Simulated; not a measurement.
Results at the PBE0-D4/def2-TZVP geometry: size of the dipole moment (ωB97M-V/def2-TZVPP) 2.47 D; HOMO–LUMO gap (B3LYP/def2-TZVPP) 6.34 eV; LUMO energy (B3LYP/def2-TZVPP) -0.30 eV.

Each molecule was computed in one conformer, which needn't be the lowest.

**Question.** Which molecule gave them?
A. `[SiH3]C[AsH][SiH3]`
B. `O/C=C/[SiH2][SiH3]`
C. `C=C[SiH2]O[SiH3]`
D. `C1[CH2][SnH2][SiH2]1`

**Answer.** B. The others give `[SiH3]C[AsH][SiH3]`: 0.84, 6.55, -0.42; `C1[CH2][SnH2][SiH2]1`: 0.58, 6.15, -0.65; `C=C[SiH2]O[SiH3]`: 0.77, 7.06, -0.71.

B3LYP here is the variant with VWN-RPA as its local correlation; programs differ in this.

Wall-clock time of a run on species here: PBE0-D4/def2-TZVP vibrational analysis, 3.6 min. It ran on 4 threads (processor not recorded). Development build of the program.
